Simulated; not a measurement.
A nudged elastic band was laid between two geometries of BrH + F2GeH2 (7 atoms, charge 0, multiplicity 1).

Computed with RKS B3LYP-D4/def2-SVP.

```json
{
  "movable images": "7",
  "climbing image": "yes",
  "spring": "5.0 eV/Å²",
  "optimiser": "quadratic models (default)",
  "start path": "through a guess of the saddle point",
  "force threshold": "0.05 eV/Å",
  "iteration limit": "60",
  "end points": "relaxed"
}
```

Image 0:

```xyz
7
Properties=species:S:1:pos:R:3
Ge 0.320 0.184 0.005
H 0.865 0.527 1.391
F 1.647 -0.348 -0.978
H -0.481 1.208 -0.798
F -0.673 -1.254 0.168
Br -2.875 0.330 2.018
H -2.263 -0.754 1.303
```

Image 8:

```xyz
7
Properties=species:S:1:pos:R:3
Ge -0.869 -0.342 -0.419
H 0.724 0.768 2.281
F 0.522 -0.892 0.455
H -0.743 1.150 -0.715
F -0.836 -1.238 -1.897
Br -2.739 -0.935 0.750
H 0.480 1.383 2.654
```

(1) Which bonds break or form, and what moves?

(2) What energy profile does the band end with?

(3) What is the geometry of the highest image?

## Answers

(1) Bonds broken: Ge1–H2, Br6–H7. Bonds formed: Ge1–Br6, H2–H7. BrH + F2GeH2 becomes BrF2GeH + H2.

(2) It converged. The highest image is number 4 of 0 to 8, 1.77 eV above the first end and 2.15 eV above the last; the last end lies 0.38 eV below the first. Neighbouring images differ by up to 1.7 eV, so the band resolves the path poorly. A vibrational analysis at the climbing image gives one clearly imaginary mode, 987i cm⁻¹: a first-order saddle point. The orbitals stay closed-shell, which can raise the energy where a bond breaks towards radicals; this wasn't checked here.

| image | path coordinate (Å) | energy (eV) | Ge1–H2 (Å) | Br6–H7 (Å) | Ge1–Br6 (Å) |
| --- | --- | --- | --- | --- | --- |
| 0 | 0.00 | 0.00 | 1.53 | 1.44 | 3.78 |
| 1 | 0.93 | 0.09 | 1.53 | 1.43 | 3.64 |
| 2 | 1.86 | 0.16 | 1.53 | 1.43 | 3.61 |
| 3 | 2.80 | 0.39 | 1.55 | 1.44 | 3.30 |
| 4 | 3.73 | 1.77 | 1.78 | 1.84 | 2.70 |
| 5 | 5.06 | 0.11 | 2.70 | 2.51 | 2.33 |
| 6 | 6.39 | -0.37 | 3.43 | 3.58 | 2.28 |
| 7 | 7.72 | -0.38 | 3.62 | 4.25 | 2.28 |
| 8 | 9.06 | -0.38 | 3.33 | 4.40 | 2.28 |

(3) 
```xyz
7
Properties=species:S:1:pos:R:3:forces:R:3
Ge -0.316 -0.018 -0.071 -0.01 0.01 0.04
H 0.195 0.110 1.626 -0.01 0.00 -0.01
F 1.410 -0.126 -0.322 0.00 -0.02 -0.01
H -0.728 1.213 -0.865 0.00 0.00 0.00
F -0.773 -1.610 -0.541 0.02 0.00 0.00
Br -2.525 0.175 1.462 0.00 0.00 0.00
H -0.722 0.150 1.820 0.00 0.00 -0.01
```

The run took 4.3 min on 2 threads of Arm Neoverse V2 (shared host), peak memory 0.27 GiB.
